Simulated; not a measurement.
The numbers below are computed, except where a source is named.
All-electron atom: At3+ in [Hg] 6p2. Level of theory: Dirac Kohn-Sham, PBE, spin-unpolarised, spherical densities, finite nucleus; open shells fill j = l - 1/2 first; Fermi nuclear charge, rms radius 5.5391 fm (a radial shooting solver on a logarithmic mesh with Libxc functionals).

Radial electron density D(r) = 4 pi r^2 rho(r):

```
   r/bohr * D(r) (the largest magnitude, 158, reaches the edge; | marks zero)
0.0007963 |   *
 0.001079 |     *
 0.001451 |        *
 0.001966 |            *
 0.002644 |                 *
 0.003583 |                        *
 0.004817 |                                *
 0.006477 |                                      *
 0.008778 |                                           *
   0.0118 |                                           *
  0.01599 |                                       *
   0.0215 |                                      *
  0.02914 |                                           *
  0.03918 |                                                     *
  0.05268 |                                                      *
   0.0714 |                                              *
  0.09599 |                                             *
   0.1301 |                                                    *
   0.1749 |                                          *
    0.237 |                              *
   0.3187 |                                   *
   0.4285 |                            *
   0.5807 |             *
   0.7807 |         *
    1.058 |      *
    1.423 |  *
    1.928 |*
    2.592 *
    3.485 *
    4.723 *
     6.35 *
```

D(r) has 4 maxima, at r = 0.0101, 0.0471, 0.131, 0.332 bohr, and minima at 0.0202, 0.0838, 0.237 bohr, inside which lie 2.04, 11.03, 30.16 electrons.

The calculation behind this took 0.17 s of wall time on one thread (processor not recorded).
